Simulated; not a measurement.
The numbers below are computed, except where a source is named.
1s eigenvalue (eV) across the periodic table, neutral atoms in their NIST ground configurations, period by period with the f blocks last; some elements are not shown. Level of theory: Dirac Kohn-Sham, PBEsol, spin-unpolarised, spherical densities, finite nucleus; open shells are shared between the two j in proportion to 2j + 1; Fermi nuclear charge, rms radius of each element as measured or else 0.836 A^(1/3) + 0.57 fm (a radial shooting solver on a logarithmic mesh with Libxc functionals).

He -15.499
Li -51.373  Be -105.45  B -179.55  C -272.04  N -383.08  O -512.76  F -661.14  Ne -828.28
Mg -1256.6  Al -1507.7  Si -1782.2  P -2080.1  S -2401.5  Cl -2746.5  Ar -3115.2
K -3516.7  Ca -3943.5  Sc -4390.9  Ti -4862.1  V -5357.4  Cr -5873.2  Mn -6421.3  Fe -6990.1  Co -7583.8  Ni -8202.3  Cu -8840.6  Zn -9514.6  Ga -10218  Ge -10949  As -11706  Se -12491  Br -13303  Kr -14143
Rb -15017  Sr -15920  Zr -17805  Nb -18787  Mo -19800  Tc -20845  Ru -21912  Rh -23012  Pd -24138  Ag -25300  Cd -26494  In -27720  Sn -28978  Sb -30267  Te -31588  I -32942  Xe -34327
Cs -35751  Ba -37209  Lu -63119  Hf -65154  Ta -67229  W -69346  Re -71506  Os -73709  Ir -75956  Pt -78245  Au -80581  Hg -82967  Tl -85403  Pb -87887  Bi -90421  Po -93004  At -95639  Rn -98322
Fr -101070  Ra -103870  Lr -153210  Rf -157070  Db -161030  Sg -165070  Bh -169200  Hs -173420
La -38698  Ce -40213  Pr -41756  Nd -43338  Pm -44955  Sm -46606  Eu -48293  Gd -50021  Tb -51774  Dy -53569  Ho -55401  Er -57271  Tm -59180  Yb -61126
Ac -106720  Th -109630  Pa -112590  U -115610  Np -118700  Pu -121830  Am -125040  Cm -128320  Bk -131660  Cf -135060  Es -138540  Fm -142090  Md -145720  No -149420

Time and hardware: 105 timed runs behind this took 0.04 to 5.2 s of wall time each (median 0.19 s), on one thread (processor not recorded).
